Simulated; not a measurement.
Cartesian coordinates in Å:
```
O -1.7176 0.1291 -0.3784
C -0.5988 -0.0666 0.3500
F -0.8989 -0.7531 1.4879
C 0.5495 -0.6203 -0.4345
C 1.4708 0.3274 -0.3092
Se 0.5548 1.5869 0.7918
H -2.3919 0.5449 0.1711
H 0.5592 -1.5602 -0.9729
H 2.4729 0.4120 -0.7058
```

Charge 0, multiplicity 1.

(1) List the CAM-B3LYP/def2-TZVPP orbital energies in eV. (An estimate is asked.)

## Answers

(1) The program gave: Occupied: -12352.91, -1582.07, -1420.30, -1420.27, -1420.20, -674.02, -523.80, -283.66, -280.21, -279.38, -214.66, -158.80, -158.71, -158.47, -59.63, -59.62, -59.41, -59.35, -59.30, -35.95, -31.70, -25.62, -20.89, -20.54, -17.79, -17.67, -15.88, -15.66, -14.72, -13.52, -12.76, -12.11, -11.05, -10.72, -9.47, -7.50. Lowest empty: -0.02, 0.54, 1.88, 2.33, 3.00, 3.51, 4.77, 5.14.
